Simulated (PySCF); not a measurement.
A species of formula C4H8F2Si has this rotational fingerprint, computed with PBE0-D3(BJ)/def2-SVP geometry optimisation, gas phase in PySCF 2.14.0:

```
Rotational constants : A = 4597, B = 1179, C = 999.9 MHz
Dipole components    : |μa| = 1.42 D, |μb| = 1.05 D, |μc| = 0.90 D
Inertial defect      : -33.14 u·Å²
κ                    : -0.90
```

Question: Which candidate fits, each taken in the one conformer that was computed?
A. `[F:1][CH:2]([F:3])[CH2:4][C@H:5]1[CH2:6][SiH2:7]1` with F1–C2–C4–C5 66°, C2–C4–C5–C6 -159°
B. `[F:1][C@@H:2]1[CH2:3][SiH2:4][C@@H:5]([F:6])[CH2:7]1` with F1–C2–C3–Si4 -158°, C2–C3–Si4–C5 11°, C3–Si4–C5–F6 -98°, Si4–C5–C7–C2 -40°
C. `[CH3:1][C@@:2]1([CH:3]([F:4])[F:5])[CH2:6][SiH2:7]1` with C1–C2–C3–F4 58°
D. `[F:1][C@@H:2]1[CH2:3][CH2:4][SiH2:5][C@@H:6]1[F:7]` with F1–C2–C3–C4 -63°, C2–C3–C4–Si5 -31°, C3–C4–Si5–C6 4°, C4–Si5–C6–F7 146°

Answer: A. It is FC(F)C[C@H]1C[SiH2]1, a near-prolate asymmetric top, point group C1. The candidates at the same level (rigid rotor, commonest isotopes):

| SMILES | A (MHz) | B (MHz) | C (MHz) | μa (D) | μb (D) | μc (D) | Δ (u·Å²) | point group | rotor |
| --- | --- | --- | --- | --- | --- | --- | --- | --- | --- |
| F[C@@H]1C[SiH2][C@@H](F)C1 | 3067 | 1781 | 1306 | 0.76 | 0.97 | 1.04 | -61.74 | C1 | asymmetric top |
| F[C@@H]1CC[SiH2][C@@H]1F | 2703 | 2225 | 1552 | 2.15 | 0.20 | 1.98 | -88.43 | C1 | asymmetric top |
| C[C@@]1(C(F)F)C[SiH2]1 | 3303 | 1536 | 1452 | 2.20 | 0.13 | 0.37 | -133.94 | C1 | near-prolate asymmetric top |
| FC(F)C[C@H]1C[SiH2]1 | 4597 | 1179 | 999.9 | 1.42 | 1.05 | 0.90 | -33.14 | C1 | near-prolate asymmetric top |

`F[C@@H]1CC[SiH2][C@@H]1F` has B 89 % too high; `F[C@@H]1C[SiH2][C@@H](F)C1` has B 51 % too high; `C[C@@]1(C(F)F)C[SiH2]1` has C 45 % too high. No structure here is proved a minimum.

Cost: 4 timed runs behind this (PBE0-D3(BJ)/def2-SVP geometry optimisation; inputs of 15 atoms) needed 31 s to 1.9 min of wall time each, on one thread of various Arm Neoverse and Intel Xeon processors. The hosts were shared with other jobs.
